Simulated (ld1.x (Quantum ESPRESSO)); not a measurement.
**Scattering properties, PAW potential for Pa (Z = 91)**

```
Element                 : protactinium (Pa)
Generator               : ld1.x (Quantum ESPRESSO) 7.5
Type                    : PAW
Functional              : PBEsol
Relativity              : scalar-relativistic
Frozen core             : [Xe] 4f14 5d10
Valence charge          : 13
Reference configuration : 5f3 6s2 6p6 6d0 7s2 7p0
Partial waves           : 6s (bound): rcut 2.35, rcutus 2.85 bohr; 7s (bound): rcut 2.35, rcutus 2.85 bohr; 6p (bound): rcut 2.45, rcutus 3.35 bohr; 7p (bound, empty): rcut 2.45, rcutus 3.35 bohr; 6d (bound, empty): rcut 4.60, rcutus 4.85 bohr; 6d channel at 2.85 Ry: rcut 4.60, rcutus 4.85 bohr; 5f (bound): rcut 1.80, rcutus 2.10 bohr; 5f channel at 1 Ry: rcut 1.80, rcutus 2.10 bohr
Local potential         : all-electron potential smoothed inside 2.45 bohr (lloc = -1)
Core correction         : a·sin(br)/r model core, default radius (ld1.x builds one for every PAW set, though the input has nlcc=.false.)
Augmentation charge     : BESSEL, radius 1.70 bohr
```

The phase is arctan(r·u′/u) with u = r·R(r), unwrapped; energies in Ry, scanned from -5 to 5 Ry. A pole is an energy at which the radial function vanishes at the test radius. The pseudo phase is shifted by a multiple of π to meet the all-electron one at the reference energy, and phase errors are pseudo minus all-electron; the curves can meet again beyond the range given. Levels narrower than the energy grid can be missing from the lists of poles.

```
channel  radius (bohr)  reference energy (Ry)  poles, all-electron      poles, pseudo  unbroken range about the reference energy with phases within 0.05 rad  phase error 1 Ry above the reference energy (rad)
      s           5.25                  -0.28          -0.02, 2.02        -0.02, 2.03                                                              below 3.2                                             +0.004
      p           5.25                  -0.08           0.53, 2.81         0.51, 2.50                                                              below 1.0                                             -0.026
      d           5.25                  -0.13    -0.01, 1.51, 4.09  -0.01, 1.38, 3.64                                                              below 0.3                                             -0.115
      f           5.25                  -0.02    -0.00, 1.19, 3.15  -0.00, 1.19, 3.16                                                              below 4.3                                             -0.000
```

The ghost test of this file was not conclusive. Its overlap operator is not positive definite in a basis up to 400 Ry (lowest eigenvalue p -0.23), so the file is unfit for use: the generalised eigenproblem breaks down once the basis is large enough, and its test numbers describe a broken file.

Phases in the d channel:

| E (Ry) | all-electron | pseudo |
| --- | --- | --- |
| -5.00 | 1.485 | 1.485 |
| -4.48 | 1.480 | 1.480 |
| -3.96 | 1.474 | 1.474 |
| -3.44 | 1.467 | 1.467 |
| -2.92 | 1.458 | 1.458 |
| -2.40 | 1.446 | 1.446 |
| -1.88 | 1.429 | 1.429 |
| -1.36 | 1.402 | 1.402 |
| -0.84 | 1.349 | 1.349 |
| -0.32 | 1.079 | 1.077 |
| 0.20 | -1.808 | -1.826 |
| 0.72 | -3.927 | -4.221 |
| 1.24 | -4.637 | -4.677 |
| 1.76 | -4.766 | -4.793 |
| 2.28 | -4.934 | -4.972 |
| 2.80 | -7.201 | -7.204 |
| 3.32 | -7.743 | -7.766 |
| 3.84 | -7.829 | -7.921 |
| 4.36 | -7.880 | -10.643 |
| 4.88 | -7.939 | -10.921 |

The calculation behind this took 3.2 s on one thread (processor not recorded).
